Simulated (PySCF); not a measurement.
Magnetic shielding above rings: a mixed set.

Definitions: NICS(0) = −σiso at the ring centroid; NICS(1) = −σiso and NICS(1)zz = −σzz at ±1 Å along the ring normal z. Level: GIAO PBE0/pcSseg-1 (PySCF, non-relativistic, gas phase) on the GFN2-xTB geometries, one conformer each. Atom numbers follow the mapped SMILES.

Task: Order these rings by mean NICS(1)zz, lowest (most negative) first (ppm).
A. ring C4–C5–C6–C9–O10 in `[CH2:1]=[N:2][CH2:3][c:4]1[cH:5][c:6]([S:7][CH3:8])[cH:9][o:10]1`
B. ring C2–P3–C4–C5–S9 in `[CH3:1][c:2]1[p:3][cH:4][c:5]([N:6]([CH3:7])[CH3:8])[s:9]1`
C. ring Si7–C8–C9 in `[CH3:1]/[N:2]=[CH:3]/[C:4]#[C:5][CH2:6][Si@@H:7]1[CH2:8][C@H:9]1[F:10]`
D. ring C4–Si6–C7–C8 in `[CH3:1][CH:2]([CH3:3])[C@:4]1([F:5])[SiH2:6][CH:7]=[C:8]1[C:9]#[N:10]`
E. ring P3–C6–C7–C8–C9 in `[CH3:1][N:2]=[P:3]1([CH2:4][SiH3:5])[CH2:6][CH2:7][CH2:8][CH2:9]1`
F. ring C4–C9–C10 in `[O:1]=[C:2]([O-:3])[C:4]1([C:5]([F:6])([F:7])[F:8])[CH2:9][CH2:10]1` (charge -1)
G. ring C2–C3–C4–C5–C6 in `[F:1][C@H:2]1[CH:3]=[CH:4][CH2:5][CH2:6]1`

Result: F (-26.9), A (-24.7), B (-18.6), C (-15.2), G (-3.8), E (-2.4), D (0.9).

| SMILES | ring | NICS(0) | NICS(1) | NICS(1)zz | HOMA | rms pucker (Å) | ring atoms with four or more neighbours |
| --- | --- | --- | --- | --- | --- | --- | --- |
| O=C([O-])C1(C(F)(F)F)CC1 | 3-membered carbocycle; formal bonds all single | -44.3 | -9.5 | -26.9 | – | 0.00 | 3 |
| C=NCc1cc(SC)co1 | 5-membered ring with O; formal bonds all aromatic | -10.9 | -9.6 | -24.7 | 0.47 | 0.00 | 0 |
| Cc1pcc(N(C)C)s1 | 5-membered ring with P and S; formal bonds all aromatic | -9.8 | -9.2 | -18.6 | 0.72 | 0.01 | 0 |
| C/N=C/C#CC[Si@@H]1C[C@H]1F | 3-membered ring with Si; formal bonds all single | -21.6 | -7.3 | -15.2 | – | 0.00 | 3 |
| F[C@H]1C=CCC1 | 5-membered carbocycle; formal bonds 1 double, 4 single | -2.6 | -3.6 | -3.8 | – | 0.06 | 3 |
| CN=P1(C[SiH3])CCCC1 | 5-membered ring with P; formal bonds all single | -5.4 | -4.0 | -2.4 | – | 0.20 | 5 |
| CC(C)[C@]1(F)[SiH2]C=C1C#N | 4-membered ring with Si; formal bonds 1 double, 3 single | 0.1 | -3.3 | 0.9 | – | 0.01 | 2 |

NICS(0) gives another order. The isotropic NICS(1) gives another order. HOMA uses Krygowski's 1993 parameters; it is left out where a ring has a four-coordinate atom, a triple bond, no multiple bond or a kind of bond without parameters. NICS(1) and NICS(1)zz are means over the two faces.

Cost: 7 timed runs behind this (PBE0/pcSseg-1 NMR shielding; inputs of 13 to 25 atoms) needed 9.7 s to 1.8 min of wall time each (median 52 s), on one thread of various AMD EPYC and Arm Neoverse processors (where recorded). Some hosts were shared, so the times are rough.
